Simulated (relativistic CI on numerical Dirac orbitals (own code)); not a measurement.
**Energy levels of Fm³⁰⁺**

These numbers are calculated, not measured: Dirac-Coulomb-Breit CI, orbitals from a KLI potential per configuration, model QED (radiative potential, 1s self-energy scaled to tabulated hydrogen-like ionisation energies), unscaled Slater integrals (own radial code, finite nucleus).

CI space (outside the closed core [Kr] 4d10 4f14): 5s²5p⁶5d², 5s²5p⁶5d5f, 5s²5p⁵5d³, 5s²5p⁶5d6s, 5s²5p⁶5d5g, 5s5p⁶5d³, 5s²5p⁵5d²5f, 5s²5p⁶5d6p, 5s²5p⁶5f6s, 5s²5p⁵5d²5g, 5s5p⁶5d²5f, 5s²5p⁶6s6p, 5s²5p⁶5d6d, 5s²5p⁶5f5g, 5s²5p⁵5d²6s, 5s5p⁶5d²5g, 5s²5p⁶5d6f, 5s²5p⁶5g6p, 5s²5p⁶5d7s, 5s²5p⁵5d²6p, 5s²5p⁶5f², 5s²5p⁵5f³, 5s²5p⁶6s², 5s²5p⁵5f6s², 5s²5p⁶5g², 5s²5p⁵5f5g², 5p⁶5d⁴, 5p⁵5d⁵, 5p⁵5d⁴5f, 5s²5p⁶5f6p, 5s²5p⁵5f²6p, 5s²5p⁶5g6s, 5s²5p⁵5f5g6s, 5s²5p⁶6p², 5s²5p⁵5f6p². Double excitations out of closed p, d and f shells are left out; levels of such configurations are missing from the list, as are those of other unlisted configurations, and high levels can miss mixing partners. These lack a partner that the ground configuration has and come out too high: 5s²5p⁵5d²5g, 5s5p⁶5d²5f, 5s²5p⁵5d²6s, 5s5p⁶5d²5g, 5s²5p⁵5d²6p.

The lowest level is 5s²5p⁶5d² ³F2, with 73 % of that term; Hund's rules for 5s²5p⁶5d² give ³F with J = 2, in agreement.

```
No.  Configuration  Term  J  E (cm⁻¹)    %  Next component (%)  Lifetime (s)
  1      5s²5p⁶5d²    ³F  2         0   73               23 ¹D              
  2      5s²5p⁶5d²    ³P  0     48492   70               29 ¹S      2.56e-01
  3      5s²5p⁶5d²    ³F  3    150696   99    1 5s²5p⁵5d²5f ³F      1.56e-05
  4      5s²5p⁶5d²    ³P  2    172475   49               29 ¹D      3.17e-05
  5      5s²5p⁶5d²    ³P  1    179960   99    1 5s²5p⁵5d²5f ³P      3.00e-05
  6      5s²5p⁶5d²    ¹G  4    180661   70               30 ³F      3.79e-03
  7      5s²5p⁶5d²    ³F  4    319396   70               30 ¹G      1.16e-05
  8      5s²5p⁶5d²    ¹D  2    336164   47               47 ³P      1.08e-05
  9      5s²5p⁶5d²    ¹S  0    391472   70               29 ³P      6.67e-06
 10      5s²5p⁵5d³   ³D°  2   1018225   27              21 ⁵F°      1.88e-10
 11      5s²5p⁵5d³   ⁵D°  1   1029418   30              20 ³P°      1.42e-10
 12      5s²5p⁵5d³   ⁵D°  0   1038140   53              42 ³P°      2.34e-09
 13      5s²5p⁵5d³   ³F°  3   1047763   25              17 ³G°      3.95e-10
 14      5s²5p⁵5d³   ⁵F°  3   1144410   37              27 ⁵D°      2.75e-10
 15      5s²5p⁵5d³   ⁵S°  2   1157636   31              21 ³P°      1.69e-10
 16      5s²5p⁵5d³   ⁵G°  4   1160027   31              26 ⁵F°      3.78e-10
 17      5s²5p⁵5d³   ³F°  2   1172092   40              36 ⁵D°      1.32e-10
 18      5s²5p⁵5d³   ⁵D°  1   1176488   40              36 ³D°      1.05e-10
 19      5s²5p⁵5d³   ³G°  5   1181372   31              30 ³H°      1.73e-10
 20      5s²5p⁵5d³   ³P°  0   1183864   41              35 ⁵D°      1.89e-10
 21      5s²5p⁵5d³   ³G°  3   1184015   44              27 ³F°      1.66e-10
 22      5s²5p⁵5d³   ³F°  4   1184948   31              17 ¹G°      2.40e-10
 23      5s²5p⁵5d³   ³H°  6   1187533   44              24 ³I°      1.11e-02
 24      5s²5p⁵5d³   ³G°  4   1204496   31              20 ³F°      5.30e-10
 25      5s²5p⁵5d³   ³D°  2   1207837   32              24 ¹D°      2.70e-10
 26      5s²5p⁵5d³   ³S°  1   1208043   33              27 ³P°      8.77e-11
 27      5s²5p⁵5d³   ³G°  3   1210167   25              20 ⁵D°      2.14e-10
 28      5s²5p⁵5d³   ³G°  5   1229643   32              29 ¹H°      5.79e-10
 29      5s²5p⁵5d³   ³F°  4   1243087   31              27 ⁵D°      5.04e-09
 30      5s²5p⁵5d³   ³P°  2   1253130   34              20 ³D°      1.10e-10
 31      5s²5p⁵5d³   ³G°  3   1256664   54              16 ¹F°      4.12e-12
 32      5s²5p⁵5d³   ³D°  3   1279954   40              17 ⁵P°      4.33e-11
 33      5s²5p⁵5d³   ³F°  2   1286562   40              17 ¹D°      2.24e-12
 34      5s²5p⁵5d³   ⁵F°  4   1302516   25              25 ³G°      6.40e-10
 35      5s²5p⁵5d³   ³D°  1   1310650   31              22 ³P°      1.44e-12
 36      5s²5p⁵5d³   ³D°  2   1313998   31              22 ³F°      2.73e-10
 37      5s²5p⁵5d³   ⁵G°  5   1316755   37              25 ⁵F°      1.61e-10
 38      5s²5p⁵5d³   ³D°  1   1328022   41              20 ¹P°      2.08e-12
 39      5s²5p⁵5d³   ⁵G°  6   1328488   51              26 ³I°      1.82e-05
 40      5s²5p⁵5d³   ⁵D°  3   1338262   21              21 ³G°      3.95e-11
 41      5s²5p⁵5d³   ³D°  2   1338668   33              13 ³P°      3.94e-11
 42      5s²5p⁵5d³   ³P°  1   1342461   59              17 ⁵D°      3.20e-11
 43      5s²5p⁵5d³   ³G°  4   1344097   32              25 ³F°      1.06e-10
 44      5s²5p⁵5d³   ³I°  7   1346755  100                          4.53e-05
 45      5s²5p⁵5d³   ³G°  5   1346764   36              33 ³H°      1.81e-10
```

Energies count from the lowest computed level; ° marks odd parity; lifetimes are radiative, by E1, M1, E2, M2, E3 decay to levels of this space only.

The mean weight of the leading LS term, summed over parents, in these 45 levels is 44 %, and that of the leading jj configuration (from the same eigenvectors) 94 %, so jj coupling describes them better and the LS labels are nominal.

At this charge energies of transitions that change n are usually good to better than 1 %, and those within a shell (Δn = 0) to a few per cent. Terms inside the open d or f shell come out 10 to 20 % too wide with unscaled integrals.

LS names give the leading component of a level, which can be under half, so a name can repeat, a term be missing and a line seem to break the LS rules.

Run time: the calculation behind this needed 7.3 s on one thread of Intel Xeon 6975P-C (Granite Rapids). The host was shared, so the time is rough.
